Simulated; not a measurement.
A set of 12 reactions (ligand exchange), with CCSD(T)/CBS values in kJ/mol:

```json
{"reaction": "`[BH2][GeH2][CH3]` + `C=CCN[SiH3]` → `BN([SiH3])CC=C` + `[CH3][GeH3]`", "ΔE": "-161.4"}
{"reaction": "`[SiH3]C([SiH3])=[Se]` + `[NH2][AlH][SeH]` → `[SiH3][NH][AlH][SeH]` + `[SiH3]C=[Se]`", "ΔE": "-48.6"}
{"reaction": "`C=C[SiH2]N` + CH₃NH₂ → `CN[SiH2]N` + `C=C`", "ΔE": "-60.2"}
{"reaction": "`[BH2][SnH2][CH3]` + `N[SiH2]F` → `BN[SiH2]F` + `[CH3][SnH3]`", "ΔE": "-143.6"}
{"reaction": "`N#[C][Ga]([Cl])[Cl]` + CH₃SH → `C[S][Ga]([Cl])[Cl]` + `C#N`", "ΔE": "-63.6"}
{"reaction": "`N/C(O)=N\\[SiH3]` + `O[SiH](S)Cl` → `[SiH3]O[SiH](S)Cl` + `N=C(N)O`", "ΔE": "-37.2"}
{"reaction": "`B[SiH](F)Cl` + `CC(C)N` → `BNC(C)C` + `F[SiH2]Cl`", "ΔE": "-179.7"}
{"reaction": "`F[Si](F)(S)Cl` + `[SH][GeH2][Cl]` → `F[Si](F)(Cl)[S][GeH2][Cl]` + H₂S", "ΔE": "-5.8"}
{"reaction": "`NB([SiH3])CF` + `CO[SiH](O)Cl` → `CO[SiH](Cl)O[SiH3]` + `NBCF`", "ΔE": "-120.5"}
{"reaction": "`[CH3][AlH][SiH](C)S` + `O[SiH3]` → `C[SiH](S)O[SiH3]` + `[CH3][AlH2]`", "ΔE": "-124.3"}
{"reaction": "`NC([TeH])[SiH2]F` + `O[SiH](O)O` → `O[SiH](O)O[SiH2]F` + `NC[TeH]`", "ΔE": "-113.5"}
{"reaction": "`C[N](C)[Ga]([Cl])[Cl]` + H–F → `[F][Ga]([Cl])[Cl]` + `CNC`", "ΔE": "-13.7"}
```

Program: an electronic-structure code. Geometries: PBE0-D4/def2-TZVP. ΔE: electronic, gas phase. CBS: MP2 limit from def2 TZ/QZ plus the TZ coupled-cluster correction, frozen cores. This one scheme is used for every species. DFT in def2-TZVPP. def2 core potentials past Kr. For Ga, Ge, Se, Sn, Te outer-core shells are correlated without core-valence functions, which leaves a few kJ/mol of doubt a bond. Scalar relativity is left out up to krypton. Each species was taken in one conformer, which may not be the lowest.

Give the mean, mean absolute and largest difference (level minus CCSD(T)/CBS, kJ/mol) for: PBE-D4, PBE0-D4, ωB97X-V, B2PLYP, PBE, r2SCAN, HF/def2-TZVPP, MP2/def2-TZVPP, CCSD/def2-TZVPP, CCSD(T)/def2-TZVPP, HF/def2-QZVPP, SCS-MP2/def2-QZVPP, HF/CBS(def2), CCSD/CBS(def2). (Estimate.)

Computed: 
```json
{"level": "PBE-D4", "mean": "7.4", "mean absolute": "10.5", "largest": "25.9"}
{"level": "PBE0-D4", "mean": "4.3", "mean absolute": "6.9", "largest": "15.7"}
{"level": "ωB97X-V", "mean": "-1.1", "mean absolute": "3.9", "largest": "-19.2"}
{"level": "B2PLYP", "mean": "-3.0", "mean absolute": "5.2", "largest": "-20.0"}
{"level": "PBE", "mean": "8.1", "mean absolute": "12.2", "largest": "26.9"}
{"level": "r2SCAN", "mean": "0.3", "mean absolute": "5.3", "largest": "-21.1"}
{"level": "HF/def2-TZVPP", "mean": "-10.8", "mean absolute": "17.5", "largest": "-42.4"}
{"level": "MP2/def2-TZVPP", "mean": "-2.4", "mean absolute": "3.8", "largest": "-8.9"}
{"level": "CCSD/def2-TZVPP", "mean": "-1.9", "mean absolute": "4.3", "largest": "-10.9"}
{"level": "CCSD(T)/def2-TZVPP", "mean": "-0.8", "mean absolute": "2.7", "largest": "8.2"}
{"level": "HF/def2-QZVPP", "mean": "-11.9", "mean absolute": "18.5", "largest": "-44.0"}
{"level": "SCS-MP2/def2-QZVPP", "mean": "-4.1", "mean absolute": "5.2", "largest": "-11.8"}
{"level": "HF/CBS(def2)", "mean": "-12.1", "mean absolute": "18.7", "largest": "-44.4"}
{"level": "CCSD/CBS(def2)", "mean": "-1.1", "mean absolute": "3.1", "largest": "-7.6"}
```

The largest T1 diagnostic in the set is 0.014, for `[SiH3]C=[Se]` (customary mark 0.02).

CCSD(T)/CBS is a level of theory with its own doubt, and the functionals carry their triple-zeta basis error, so these figures describe this set and don't rank the functionals.

Wall-clock times of runs on species here (2 to 16 atoms): PBE-D4/def2-TZVPP single point (48 runs), 0.2 to 11 s each on 2 to 4 threads, plus one NVIDIA H100 GPU for 2 of the runs; PBE0-D4/def2-TZVPP single point (48 runs), 0.15 to 11 s each on 2 to 4 threads, plus one NVIDIA H100 GPU for 2 of the runs; CCSD(T)/def2-QZVPP single point (8 runs), 0.75 s to 6.2 min each on 2 to 4 threads, plus one NVIDIA H100 GPU for 3 of the runs; MP2/def2-QZVPP single point (40 runs), 3.5 to 51 s each on 2 to 4 threads, plus one NVIDIA H100 GPU for 5 of the runs; CCSD(T)/def2-TZVPP single point (48 runs), 0.25 s to 16 min each on 2 to 4 threads, plus one NVIDIA H100 GPU for 7 of the runs; PBE0-D4/def2-TZVP vibrational analysis (38 runs), 1.2 s to 5.3 min each on 2 to 4 threads, plus one NVIDIA H100 GPU for one of the runs. They ran on various AMD EPYC, Arm Neoverse and Intel Xeon processors (where recorded). Some hosts and some GPUs were shared, and the program was a development build.
